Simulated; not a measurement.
The table gives one normalised radial function P(r) = r R(r) of Pa52+ in [Kr] 4d3 (r in bohr). Method: non-relativistic Kohn-Sham, TPSS, spin-polarised, spherical densities, point nucleus; open shells are filled with parallel spins first (spin-orbit coupling, left out, can overturn this in heavy ions); meta-GGA in the generalised Kohn-Sham scheme; relativity is left out, which matters for an element this heavy; computed with a radial shooting solver on a logarithmic mesh with Libxc functionals.

r	P
0.0007903	0.0027
0.000891	0.0034
0.001005	0.0043
0.001133	0.0055
0.001277	0.0069
0.00144	0.0087
0.001624	0.0110
0.001831	0.0139
0.002048	0.0172
0.002309	0.0216
0.002603	0.0271
0.002935	0.0339
0.003309	0.0424
0.003731	0.0528
0.004207	0.0657
0.004743	0.0815
0.005348	0.1007
0.006029	0.1240
0.006798	0.1521
0.007665	0.1856
0.008642	0.2253
0.009744	0.2718
0.01099	0.3257
0.01239	0.3871
0.01397	0.4557
0.01575	0.5308
0.01775	0.6107
0.02002	0.6924
0.02257	0.7716
0.02525	0.8381
0.02846	0.8941
0.03209	0.9251
0.03618	0.9204
0.0408	0.8687
0.046	0.7598
0.05186	0.5863
0.05848	0.3463
0.06593	0.0465
0.07434	-0.2956
0.08382	-0.6494
0.0945	-0.9720
0.1066	-1.2115
0.1201	-1.3143
0.1355	-1.2358
0.1527	-0.9533
0.1722	-0.4778
0.1942	0.1399
0.2189	0.8122
0.2468	1.4290
0.2783	1.8813
0.3113	2.0857
0.3509	2.0482
0.3957	1.7866
0.4461	1.3875
0.503	0.9552
0.5672	0.5796
0.6395	0.3069
0.721	0.1397
0.8129	0.0538
0.9166	0.0172
1.033	0.0045

Which n and l does it have? It may be an empty orbital.

Answer. n = 4, l = 1: the number of nodes gives n - l - 1 = 2, the rise at small r (about r^(l+1)) gives l, and the extent must fit the shell. The curve is that of 4p up; the table hardly tells the two spins apart. 4p up: eigenvalue -3179.0 eV, 2 radial nodes at r = 0.0671, 0.189 bohr, <r> = 0.328 bohr, 90 % of the charge inside 0.466 bohr.

Run time: the run behind this took 0.17 s on one thread (processor not recorded).
